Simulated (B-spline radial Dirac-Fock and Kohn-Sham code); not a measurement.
The F-like isoelectronic sequence (9 electrons), Z = 91 to 98

The computed values come from a B-spline atomic structure program: multi-electron Dirac-Fock with separately optimised hole states, Breit and Lamb-shift corrections added in first order. Binding energies in eV, tabulated ground configurations ([He] 2s2 2p5 throughout). Electron correlation is not included.

```tsv
ion	1s	2s	outermost level	NIST ionisation energy
Pa⁸²⁺	121742.5	29442.7	26348.6 (2p)	25080 ± 170
U⁸³⁺	124931.0	30266.8	27024.5 (2p)	25680 ± 190
Np⁸⁴⁺	128194.6	31111.1	27711.4 (2p)	26300 ± 200
Pu⁸⁵⁺	131507.8	31971.3	28409.7 (2p)	26920 ± 220
Am⁸⁶⁺	134893.6	32851.9	29119.5 (2p)	27550 ± 240
Cm⁸⁷⁺	?	?	?	?
Bk⁸⁸⁺	141875.8	34673.8	30574.6 (2p)	28800 ± 300
Cf⁸⁹⁺	145466.6	35614.7	31320.3 (2p)	29500 ± 300
```

Question: Fill in the row of Cm⁸⁷⁺.

Answer: 1s 138353.2, 2s 33753.3, outermost 29841.1 (2p), NIST 28180 ± 250 eV.

NIST's values are for the lowest levels; a dash marks a value that is missing or belongs to another shell. Their kind here: theoretical. Where a p, d or f shell is open in either ion the computed value averages over both j values and all terms, while the table refers to the lowest levels; that difference holds spin-orbit splitting (largest in heavy or highly charged ions), term energies where several electrons share open shells, and correlation, and it can reach 10 % or more.
